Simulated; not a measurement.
All-electron atom: Cf in [Rn] 5f10 7s2. All-electron calculation, scalar-relativistic Kohn-Sham, r2SCAN, spin-polarised, spherical densities, finite nucleus; open shells are filled with parallel spins first (spin-orbit coupling, left out, can overturn this in heavy ions); meta-GGA in the generalised Kohn-Sham scheme; Fermi nuclear charge, rms radius 5.84 fm (estimated from 0.836 A^(1/3) + 0.57 fm). Program: a radial shooting solver on a logarithmic mesh with Libxc functionals.

Normalised radial functions P(r) = r R(r), r in bohr:

r	6p down	7s up
0.001178	0.0035	0.0256
0.001393	0.0046	0.0280
0.001648	0.0060	0.0305
0.001934	0.0076	0.0328
0.002288	0.0099	0.0351
0.002706	0.0128	0.0372
0.003201	0.0166	0.0390
0.003787	0.0214	0.0401
0.004444	0.0271	0.0405
0.005257	0.0345	0.0397
0.006219	0.0438	0.0376
0.007356	0.0550	0.0337
0.008633	0.0678	0.0280
0.01021	0.0833	0.0198
0.01208	0.1008	0.0092
0.01429	0.1195	-0.0036
0.0169	0.1382	-0.0181
0.01984	0.1539	-0.0324
0.02347	0.1653	-0.0461
0.02776	0.1674	-0.0561
0.03284	0.1556	-0.0596
0.03884	0.1253	-0.0539
0.04558	0.0768	-0.0381
0.05392	0.0062	-0.0109
0.06379	-0.0774	0.0234
0.07546	-0.1592	0.0573
0.08926	-0.2170	0.0800
0.1047	-0.2271	0.0809
0.1239	-0.1726	0.0536
0.1466	-0.0509	0.0005
0.1734	0.1106	-0.0621
0.2051	0.2570	-0.1076
0.2407	0.3206	-0.1106
0.2847	0.2602	-0.0603
0.3368	0.0695	0.0303
0.3984	-0.1883	0.1211
0.4713	-0.4044	0.1636
0.5531	-0.4713	0.1300
0.6543	-0.3434	0.0224
0.774	-0.0416	-0.1166
0.9156	0.3343	-0.2249
1.083	0.6663	-0.2524
1.271	0.8610	-0.1875
1.503	0.9079	-0.0405
1.779	0.8164	0.1469
2.104	0.6413	0.3283
2.469	0.4529	0.4634
2.921	0.2778	0.5479
3.455	0.1498	0.5669
4.087	0.0724	0.5224
4.835	0.0305	0.4302
5.673	0.0113	0.3201
6.711	0.0033	0.2065
7.939	0.0008	0.1151
9.391	0.0002	0.0542
11.11	0.0000	0.0214
13.04	0.0000	0.0075
15.42	0.0000	0.0020
18.24	0.0000	0.0004

6p down: eigenvalue -24.159 eV, 4 radial nodes at r = 0.0546, 0.155, 0.353, 0.789 bohr, <r> = 1.67 bohr, 90 % of the charge inside 2.44 bohr. 7s up: eigenvalue -4.144 eV, 6 radial nodes at r = 0.0137, 0.0570, 0.147, 0.320, 0.673, 1.56 bohr, <r> = 3.95 bohr, 90 % of the charge inside 5.83 bohr.

Run time: the run behind this took 0.5 s of wall time on one thread (processor not recorded).
